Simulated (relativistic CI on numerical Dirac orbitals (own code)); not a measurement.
Calculated at this level of theory: Dirac-Coulomb-Breit CI, separate exchange-only KLI orbitals for each configuration, QED by a radiative potential, unscaled Slater integrals (own radial code, finite nucleus).

The strongest absorption lines from the ground level of an ion, among the configurations computed and to levels below about 90.3 eV (vacuum wavelength in nm, gf): 13.734 (17), 13.788 (2.8), 13.812 (4.2), 13.816 (3), 13.870 (2.5), 14.042 (0.56), 15.016 (2.8), 22.976 (1.4).

Problem. Which ion is it?
A. Ts XV
B. Nh XI
C. Ts XVII
D. Mc XIII

Solution. A. Ts XV has 103 electrons and the ground level 6p⁶6d³ ⁴F3/2; the strongest line goes to 6p⁶6d²6f ⁴G°5/2. The pattern of lines fixes the number of electrons, and along that sequence the line energies rise steadily with the charge (about as its square where n changes within one kind of shell, about linearly where n is kept but much faster in heavy ions where fine structure, which grows about as Z⁴, sets the gap, and irregularly where shells cross), which fixes Z. Configurations outside the model, such as inner-shell arrays, can give stronger lines. At this charge energies of transitions that change n are usually good to better than 1 %, and those within a shell (Δn = 0) to a few per cent. Terms inside the open d or f shell come out 10 to 20 % too wide with unscaled integrals. Levels and lines within the n = 5 or 6 shells can be off by up to 10 % or somewhat more, and those that change n by about 2 %, since core polarisation is missing.

LS names give the leading component of a level, which can be under half, so a name can repeat, a term be missing and a line seem to break the LS rules.

Timing: the run behind this took 8.6 s of wall time on one thread of Arm Neoverse N1. The host was shared with other jobs.
